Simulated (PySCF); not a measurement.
PySCF was given this input:
```python
from pyscf import gto, scf, dft

mol = gto.Mole()
mol.atom = '''
    C    -0.000000   -0.000000   -0.733209
    N     0.000000    0.000000    0.425228
    H     0.000000    0.000000    1.422658
'''
mol.basis = '6-31g**'
mol.charge = 0
mol.spin = 0
mol.verbose = 4
mol.build()

mf = dft.RKS(mol)
mf.xc = 'camb3lyp'
mf.kernel()
mf.analyze()
```

Problem. What does this run give for the HOMO-LUMO gap, nuclear repulsion energy, HOMO energy, dipole moment, total energy, number of basis functions?

Solution. 
```
Quantity                        Result
-------------------------  -----------
HOMO-LUMO gap                 12.70 eV
nuclear repulsion energy    24.3723 Eh
HOMO energy                  -10.20 eV
dipole moment                   2.99 D
total energy               -93.3493 Eh
number of basis functions           33
```
